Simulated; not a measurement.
Computed with an electronic-structure code on PBE0-D4/def2-TZVP structures; ΔE is electronic, products minus reactants. CCSD(T)/CBS is the MP2 limit (def2-TZVPP, def2-QZVPP) plus CCSD(T) − MP2 in def2-TZVPP, frozen cores. Functionals use def2-TZVPP. Each species was taken in one conformer, which may not be the lowest.

Reaction (redistribution): `CC[Si]O[SiH3]` + `C[O][Al]([OH])[Cl]` → `CC[Si]Cl` + `C[O][Al]([OH])[O][SiH3]`

```csv
species,ωB97X-V energy (Eh)
`CC[Si]O[SiH3]`,-735.21518
`C[O][Al]([OH])[Cl]`,-893.70258
`CC[Si]Cl`,-828.83500
`C[O][Al]([OH])[O][SiH3]`,-800.07727
```

Q: Work out ΔE.

A: ΔE = (-828.83500) + (-800.07727) − (-735.21518) − (-893.70258) = 0.00549 Eh = +14.4 kJ/mol. CCSD(T)/CBS gives +12.3 kJ/mol.

Largest T1 diagnostic among the species: 0.013.

Leaving LDA and LC-ωPBE aside and taking each functional with its dispersion term where it has one, the values, not all of them listed here, spread over 5.3 kJ/mol, from B2PLYP to ωB97X-V. LDA lies +3.2 kJ/mol from PBE without D4. From BLYP to BHLYP (50 % exact exchange), in def2-TZVPP and without D4, ΔE moves by +4.7 kJ/mol. The D4 term adds +5.6 kJ/mol with B3LYP and +3.1 kJ/mol with PBE0; it sums over pairs of atoms, weighted by their polarisabilities, and B3LYP, whose exchange is more repulsive, gets the larger term.

B3LYP here is the variant with VWN-RPA as its local correlation; programs differ in this.

Wall times of runs on species here: PBE0-D4/def2-TZVP vibrational analysis (4 runs), 86 s to 2.5 min each. They ran on 2 to 4 threads of AMD EPYC 7R13 or Intel Xeon at 2.6 GHz (where recorded), plus one NVIDIA H100 GPU for one of the runs. Some shared hosts and GPUs; development build.
